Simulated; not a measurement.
Values are calculated unless marked as measured or tabulated.
Question: Successive ionisation energies (eV) of one element, from differences of total energies of ions in their ground configurations, starting at charge 25: 756.78, 790.80, 825.04, 859.50, 893.96, 941.53, 977.56, 1013.8, 1050.2, 1086.6, 1314.7, 1353.7, 1392.4, 1443.9, 1483.7, 1523.3, 1777.7, 1826.1, 2181.5, 2259.5, 2338.3, 2417.9. Level of theory: scalar-relativistic Kohn-Sham, SCAN, spin-polarised, spherical densities, finite nucleus; open shells are filled with parallel spins first (spin-orbit coupling, left out, can overturn this in heavy ions); meta-GGA in the generalised Kohn-Sham scheme; Fermi nuclear charge, rms radius 5.95 fm (estimated from 0.836 A^(1/3) + 0.57 fm) (a radial shooting solver on a logarithmic mesh with Libxc functionals). Which element is it?

Answer: Lawrencium (Z = 103). The first species listed is Lr25+ in [Xe] 4f14 5d10, the last Lr46+ in [Kr] 4d10 4f11.

Time and hardware: 23 timed runs behind this took 0.22 to 0.28 s of wall time each (median 0.27 s), on one thread (processor not recorded).
